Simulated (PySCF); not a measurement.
Intended: CH$_{3}$BBrFO (SMILES COB(F)Br), singlet, geometry from GFN2-xTB, CASSCF(4,5)/6-31G in PySCF.

The PySCF input:
```python
from pyscf import gto, scf, mcscf
import numpy

mol = gto.Mole()
mol.atom = '''
    B     0.665256    0.297431   -0.426732
    F     1.519140    1.304243   -0.367776
    Br   -0.660188    0.216008    0.919637
    O     0.801289   -0.563351   -1.408519
    C     0.029058   -1.710146   -1.691159
    H    -0.395368   -1.593719   -2.689166
    H     0.692634   -2.575705   -1.677461
    H    -0.773905   -1.848506   -0.961936
'''
mol.basis = '6-31g'
mol.charge = 0
mol.spin = 0
mol.verbose = 4
mol.build()

mf = scf.RHF(mol)
mf.kernel()
mc = mcscf.CASSCF(mf, 5, 5)
mc.fix_spin_(ss=0.0)
mc.kernel()
occ = numpy.linalg.eigvalsh(mc.fcisolver.make_rdm1(mc.ci, mc.ncas, mc.nelecas))[::-1]
ss = mc.fcisolver.spin_square(mc.ci, mc.ncas, mc.nelecas)[0]
print('natural occupations', occ.round(4), ' <S^2>', round(ss, 4))
```

The log (banner, timings and long lists left out):

```
initial guess = minao
damping factor = 0
level_shift factor = 0
DIIS = <class 'pyscf.scf.diis.CDIIS'>
diis_start_cycle = 1
diis_space = 8
diis_damp = 0
SCF conv_tol = 1e-09
SCF conv_tol_grad = None
SCF max_cycles = 50
direct_scf = True
direct_scf_tol = 1e-13
Set gradient conv threshold to 3.16228e-05
Initial guess from minao.
init E= -2810.48515310589
  HOMO = -0.380122318591686  LUMO = 0.122443605903593  gap/eV = 13.67552
cycle= 1 E= -2810.59287640349  delta_E= -0.108  |g|= 0.622  |ddm|= 2.58
  HOMO = -0.437659659284495  LUMO = 0.129999054362073  gap/eV = 15.44678
cycle= 2 E= -2810.67192506663  delta_E= -0.079  |g|= 0.326  |ddm|= 0.872
  HOMO = -0.438423606363633  LUMO = 0.156571153334222  gap/eV = 16.19063
cycle= 3 E= -2810.6901867659  delta_E= -0.0183  |g|= 0.0458  |ddm|= 0.231
  HOMO = -0.439186428627228  LUMO = 0.169922656351365  gap/eV = 16.57470
cycle= 4 E= -2810.6907957017  delta_E= -0.000609  |g|= 0.0125  |ddm|= 0.0669
  HOMO = -0.437841732042442  LUMO = 0.167030442424922  gap/eV = 16.45941
cycle= 5 E= -2810.69084585211  delta_E= -5.02e-05  |g|= 0.00319  |ddm|= 0.0257
  HOMO = -0.438348585581444  LUMO = 0.166735408659742  gap/eV = 16.46517
cycle= 6 E= -2810.69084923314  delta_E= -3.38e-06  |g|= 0.00112  |ddm|= 0.0056
  HOMO = -0.438428800135317  LUMO = 0.166846543687607  gap/eV = 16.47038
cycle= 7 E= -2810.69084986163  delta_E= -6.28e-07  |g|= 0.00036  |ddm|= 0.00282
  HOMO = -0.438386709878148  LUMO = 0.166905957874075  gap/eV = 16.47085
cycle= 8 E= -2810.69084992026  delta_E= -5.86e-08  |g|= 0.000139  |ddm|= 0.000701
  HOMO = -0.43837651107433  LUMO = 0.166908900511438  gap/eV = 16.47065
cycle= 9 E= -2810.69084992958  delta_E= -9.32e-09  |g|= 2.47e-05  |ddm|= 0.000321
  HOMO = -0.438382646530186  LUMO = 0.166906414036588  gap/eV = 16.47075
cycle= 10 E= -2810.69084993001  delta_E= -4.3e-10  |g|= 6.88e-06  |ddm|= 6.72e-05
  HOMO = -0.438381269961922  LUMO = 0.166907186193869  gap/eV = 16.47074
Extra cycle  E= -2810.69084993005  delta_E= -3.55e-11  |g|= 2.9e-06  |ddm|= 1.11e-05
converged SCF energy = -2810.69084993005
Traceback (most recent call last):
  File "input.py", line 25, in <module>
  File "site-packages/pyscf/mcscf/mc1step.py", line 870, in kernel
  File "site-packages/pyscf/mcscf/casci.py", line 875, in check_sanity
  File "site-packages/pyscf/mcscf/casci.py", line 825, in ncore
AssertionError
```

Problem. What went wrong, and how is it mended?

Solution. The active electrons leave an odd number for the core. The run stops with an error: `AssertionError`. Mend: 4 active electrons.
```diff
 mf.kernel()
-mc = mcscf.CASSCF(mf, 5, 5)
+mc = mcscf.CASSCF(mf, 5, 4)
 mc.fix_spin_(ss=0.0)
```
The mended run converges to -2810.74024 Eh.
